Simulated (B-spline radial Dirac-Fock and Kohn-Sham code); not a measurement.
## Photoelectron lines of Er²⁺ at 774 eV

System: erbium as Er²⁺ in the configuration [Xe] 4f12.

Model: a relativistic central-field model (Hartree-Slater potential of the initial state, Latter tail, multipole expansion of the photon field, Dirac-Fock thresholds). Program: a radial atomic solver. The asymmetry parameter β is from the dipole term alone. Kinetic energies are from the vacuum level. Open shells are spread statistically over j, without multiplet splitting.

```
subshell  electrons  binding (eV)  kinetic (eV)  σ (kb)     β
      4s          2         472.7         301.3    56.3  1.91
   4p1/2          2         386.1         387.9    55.4  1.19
   4p3/2          4         342.9         431.1     152  1.21
   4d3/2          4         199.9         574.1     207  0.92
   4d5/2          6         192.1         581.9     310  1.03
   4f5/2       5.14         21.69         752.3     174  0.99
   4f7/2       6.86         20.43         753.6     223  0.99
      5s          2         75.19         698.8    11.2  1.93
   5p1/2          2         49.39         724.6    9.12  1.52
   5p3/2          4         43.99         730.0    21.3  1.47
```

Branching ratios of the spin-orbit partners (statistical value in brackets): 4p 2.74 (2.00), 4d 1.50 (1.50), 4f 1.28 (1.33), 5p 2.34 (2.00).

Run: 5.2 s of CPU time on 1 thread of Neoverse-V2 (shared host), peak memory 0.43 GiB.

Values without a named source are computed, but for edge energies of neutral atoms, which are taken from tables.
